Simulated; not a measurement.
Reactions of C2H5AlCl2 (`[AlH2][CH2]C(Cl)Cl`).

Gas-phase electronic energies from the program, PBE0-D4/def2-TZVP geometries. CBS: MP2 limit from def2 TZ/QZ plus the TZ coupled-cluster correction, frozen cores. This one scheme is used for every species. DFT in def2-TZVPP. For Br, Ga, Ge outer-core shells are correlated without core-valence functions, which leaves a few kJ/mol of doubt a bond. Scalar relativity is left out up to krypton. Each species was taken in one conformer, which may not be the lowest. Close contacts that the SMILES don't draw, and that count in the energies: Cl···Al 2.53 Å in `[AlH2][CH2]C(Cl)Cl`.

| reaction | CCSD(T)/CBS(def2) (eV) |
| --- | --- |
| `[AlH2][CH2]C(Cl)Cl` + `CC` → `CCC(Cl)Cl` + `[CH3][AlH2]` | 0.10 |
| `[AlH2][CH2]C(Cl)Cl` + `N=CO` → `N=C[O][AlH2]` + `CC(Cl)Cl` | ? |
| `[AlH2][CH2]C(Cl)Cl` + `CCF` → `C[CH](F)[AlH2]` + `CC(Cl)Cl` | 0.49 |
| `[AlH2][CH2]C(Cl)Cl` + `NCS` → `[AlH2][NH]CS` + `CC(Cl)Cl` | -0.99 |
| `[AlH2][CH2]C(Cl)Cl` + `C[SiH2][AlH][AlH2]` → `C[SiH2][Al]([AlH2])[AlH2]` + `CC(Cl)Cl` | -0.08 |
| `[AlH2][CH2]C(Cl)Cl` + HBr → `ClC(Cl)Br` + `[CH3][AlH2]` | 0.68 |
| `[AlH2][CH2]C(Cl)Cl` + `[OH][GaH2]` → `[AlH2][O][GaH2]` + `CC(Cl)Cl` | ? |
| `[AlH2][CH2]C(Cl)Cl` + `[CH3][GeH2][CH3]` → `[CH3][GeH2][CH2][AlH2]` + `CC(Cl)Cl` | ? |
| `[AlH2][CH2]C(Cl)Cl` + HCl → `[AlH2][CH2]Cl` + `ClCCl` | 0.69 |

Question: Fill in the missing values. (Estimate.)

Answer: the program gave: `[AlH2][CH2]C(Cl)Cl` + `N=CO` → `N=C[O][AlH2]` + `CC(Cl)Cl`: -1.14 eV; `[AlH2][CH2]C(Cl)Cl` + `[OH][GaH2]` → `[AlH2][O][GaH2]` + `CC(Cl)Cl`: -1.47 eV; `[AlH2][CH2]C(Cl)Cl` + `[CH3][GeH2][CH3]` → `[CH3][GeH2][CH2][AlH2]` + `CC(Cl)Cl`: +0.03 eV.

Largest T1 diagnostic: 0.015, for `[OH][GaH2]`.

Wall-clock times of runs on species here (2 to 14 atoms): PBE0-D4/def2-TZVPP single point (22 runs), 0.2 to 6.5 s each; PBE0-D4/def2-TZVP vibrational analysis (20 runs), 1.5 s to 6.2 min each. They ran on 2 to 4 threads of various AMD EPYC, Arm Neoverse and Intel Xeon processors (where recorded). Some hosts were shared, so the times are rough. The program was a development build.
